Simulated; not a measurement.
Several starts with the same atoms were relaxed. B(O)H. Multiplicity 1 throughout.

The numbers are results of PBE/def2-TZVP, restricted as run, not measurements.

```csv
,start,first stationary point,final structure,point group,ΔE (kcal/mol)
A,linear,minimum,"same bonds, linear",C∞v,0.0
B,bent 90,minimum,"same bonds, linear",C∞v,0.0
C,bent 120,minimum,"same bonds, linear",C∞v,0.0
D,bent 150,minimum,"same bonds, linear",C∞v,0.0
```

ΔE is the electronic energy of the final structure above the lowest one found. Bonds are judged by distance (1.2 times the sum of covalent radii, 1.32 for bridging hydrogen, 1.5 where pieces are held stiffly; atoms across a flat four-ring of two O, N, S or halogen bridges, and doubly bridged s-block atoms, are not joined). A few starts can't show that the lowest structure is among them.
